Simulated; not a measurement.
Values are calculated unless marked as measured or tabulated.
Bk IV, 94 electrons, occupied as [Rn] 5f8. Level of theory: scalar-relativistic Kohn-Sham, PBE, spin-polarised, spherical densities, point nucleus; open shells are filled with parallel spins first (spin-orbit coupling, left out, can overturn this in heavy ions) (a radial shooting solver on a logarithmic mesh with Libxc functionals).

Normalised radial functions P(r) = r R(r), r in bohr:

```
   r/bohr * 6s down, o 6p down, + 5f down (the largest magnitude, 1.06, reaches the edge; | marks zero, & curves that meet)
 0.000517                             &*
0.0005971                             & *
0.0006951                             & *
0.0008027                             & *
 0.000927                             & *
 0.001071                             & *
 0.001246                             & *
 0.001439                             &  *
 0.001662                             &  *
 0.001935                             &  *
 0.002235                             &  *
 0.002581                             &  *
 0.002981                             &  *
  0.00347                             &   *
 0.004008                             +o  *
 0.004629                             +o  *
 0.005388                             +o  *
 0.006223                             +o *
 0.007187                             +o *
   0.0083                             + o*
 0.009662                             + &
  0.01116                             +*o
  0.01289                             +* o
    0.015                            *+  o
  0.01733                           * +   o
  0.02001                          *  +   o
  0.02311                         *   +   o
   0.0269                        *    +   o
  0.03107                        *    +   o
  0.03588                        *    +   o
  0.04177                         *   |+ o
  0.04824                          *  |+o
  0.05572                            *o+
  0.06434                           o | &
  0.07491                         o   |  + *
  0.08651                        o    |   +  *
  0.09991                       o     |     + *
   0.1163                        o    |     *+
   0.1343                          o  |  *     +
   0.1551                            *o          +
   0.1792                       *     |  o        +
   0.2086                   *         |      o     +
   0.2409                   *         |       o    +
   0.2782                      *      |       o  +
   0.3238                             *   o  +
    0.374                           o | +    *
   0.4319                      o  +   |            *
   0.4988                 o+          |              *
   0.5807            +    o           |          *
   0.6707       +            o        |  *
   0.7745     +               *     o |
   0.9017    +      *                 |      o
    1.041    *+                       |              o
    1.203  *    +                     |                    o
    1.389    *     +                  |                       o
    1.617         *    +              |                      o
    1.867              *  +           |                   o
    2.157                    &        |               o
    2.511                       +*    |          o
    2.899                         + * |      o
    3.348                           +*|   o
    3.867                            +* o
    4.502                            +*o
    5.199                             &
```

6s down: eigenvalue -80.454 eV, 5 radial nodes at r = 0.0139, 0.0580, 0.149, 0.327, 0.700 bohr, <r> = 1.32 bohr, 90 % of the charge inside 1.87 bohr. 6p down: eigenvalue -49.127 eV, 4 radial nodes at r = 0.0554, 0.157, 0.359, 0.801 bohr, <r> = 1.64 bohr, 90 % of the charge inside 2.36 bohr. 5f down: eigenvalue -29.649 eV, 1 radial node at r = 0.392 bohr, <r> = 1.18 bohr, 90 % of the charge inside 1.89 bohr.

The run behind this took 0.49 s on one thread of Arm Neoverse N1. The host was shared with other jobs.
